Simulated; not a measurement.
Breaking the N6–H7 bond in CH5NSn (SMILES [CH3][Sn][NH2]) (multiplicity 1 held, fragments rigid). Energies count from the point at 1.010 Å.
Geometry at that point (charge 0, multiplicity 1):
```xyz
8

Sn    -0.210    -0.004     0.355
C      0.845     1.522    -0.858
H      0.794     2.510    -0.400
H      0.396     1.573    -1.853
H      1.894     1.239    -0.970
N      0.235    -1.489    -0.960
H      0.764    -1.366    -1.811
H     -0.049    -2.449    -0.840
```

Restricted levels (R-, RO-) in cc, def2 and unpolarised 6-31G sets keep to the state of the molecule at rest. Unrestricted levels (U-) break spin symmetry where that is lower. Levels need not reach the same state.

Correlated levels freeze the cores. Filled d and f shells under p-block atoms count as core.

The values were computed with Gaussian orbitals. Values without a source in brackets are computed. In def2 rows elements past Kr take small-core potentials, without spin–orbit coupling.

One of these levels gives 103.12 kcal/mol for the energy at R = 3.233 Å. Which?
A) U-MP2/def2-SVP
B) R-CCSD(T)/def2-SVP
C) R-HF/def2-SVP

B, R-CCSD(T)/def2-SVP. The others give 199.77 (R-HF/def2-SVP), 124.28 (U-MP2/def2-SVP). This far out, coupled cluster on a closed-shell reference breaks down (largest doubles amplitude 0.67) and its curve can end too high or turn over, so the R-CCSD(T) value reflects a failure of the method and is not the bond's true energy.

Doubts at one or more of the structures used: a restricted determinant that unrestricted orbitals would lower (R-HF/def2-SVP, R-CCSD(T)/def2-SVP); a spin-contaminated determinant (U-MP2/def2-SVP); other coupled-cluster roots lie near (R-CCSD(T)/def2-SVP); T1 above 0.05 (R-CCSD(T)/def2-SVP).
